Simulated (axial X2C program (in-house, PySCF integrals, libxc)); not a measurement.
## Spin–orbit effects down a group: molecules with B, HF

Computed with an in-house all-electron X2C program for linear molecules (integrals from PySCF), spin-free (one-electron X2C) or two-component (2c: spin–orbit coupling with atomic mean-field Coulomb and Gaunt terms, which also bring small scalar terms), in Dyall basis sets with cores contracted in-house; open shells are unrestricted.

Basis sets: B dyall-v3z, Fr dyall-cv3z, H dyall-v3z, K dyall-cv3z, Li dyall-cv3z, Na dyall-cv3z, Rb dyall-cv3z.

```
molecule  spin-free state  Re (Å)  ωe (cm⁻¹)  De (eV)  2c state  Re 2c (Å)  ωe 2c (cm⁻¹)  De 2c (eV)
      BH   M_S = 0, Λ = 0   1.221     2486.9     2.68     Ω = 0      1.221        2486.8        2.68
     LiB   M_S = 1, Λ = 1   2.135      568.0     0.72     Ω = 2      2.135         568.0        0.72
     NaB   M_S = 1, Λ = 1   2.504      339.9     0.26     Ω = 2      2.505         339.8        0.26
      KB   M_S = 1, Λ = 1   2.900      282.7     0.28     Ω = 2      2.901         282.7        0.28
     RbB   M_S = 1, Λ = 1   3.040      254.7     0.27     Ω = 2      3.041         254.5        0.24
     FrB   M_S = 1, Λ = 1   3.248      232.8     0.24     Ω = 2      3.243         233.1        0.20
```

**Question.** Work out the shifts from the spin-free to the two-component result.

**Answer.** 

```json
{"molecule": "BH", "2c state": "Ω = 0", "ΔRe (Å)": "0.000", "Δωe (cm⁻¹)": "-0.1", "ΔDe (eV)": "0.00"}
{"molecule": "LiB", "2c state": "Ω = 2", "ΔRe (Å)": "0.000", "Δωe (cm⁻¹)": "0.0", "ΔDe (eV)": "0.00"}
{"molecule": "NaB", "2c state": "Ω = 2", "ΔRe (Å)": "0.001", "Δωe (cm⁻¹)": "-0.1", "ΔDe (eV)": "0.00"}
{"molecule": "KB", "2c state": "Ω = 2", "ΔRe (Å)": "0.001", "Δωe (cm⁻¹)": "0.0", "ΔDe (eV)": "0.00"}
{"molecule": "RbB", "2c state": "Ω = 2", "ΔRe (Å)": "0.001", "Δωe (cm⁻¹)": "-0.2", "ΔDe (eV)": "-0.03"}
{"molecule": "FrB", "2c state": "Ω = 2", "ΔRe (Å)": "-0.005", "Δωe (cm⁻¹)": "0.3", "ΔDe (eV)": "-0.04"}
```

Shifts of one unit in the last digit are rounding.

Each entry is the lowest single determinant of a limited PBE0 search at one distance. De goes to single-determinant-based atoms at the same level (for ions the charge split of lowest energy) and is withheld (n/a) where an atom does not fit its ground term or J level. Main or longest-lived isotopes. One determinant is a doubtful description, or other states lie close, for LiB, NaB, KB, RbB, FrB; these need not be ground states, and all values refer to the states named. Some open-shell Ω = 0 determinants are out of reach, so the Ω given for LiB, NaB, KB, RbB, FrB need not be the lowest component. With several unpaired electrons the Ω given is that of one determinant, not necessarily of the lowest component. Some light 2c atoms are not at their ground J level, so De misses part of their lowering (0.04 eV or less). Where the atoms have a lower orbital projection than the molecule, De at mean-field level may be about a tenth of an eV too small.

Cost: 12 timed runs behind this (inputs of 2 atoms) needed 0.18 to 13 s of wall time each (median 1.5 s), on one thread of various Arm Neoverse and Intel Xeon processors. The hosts were shared, so the times are rough.
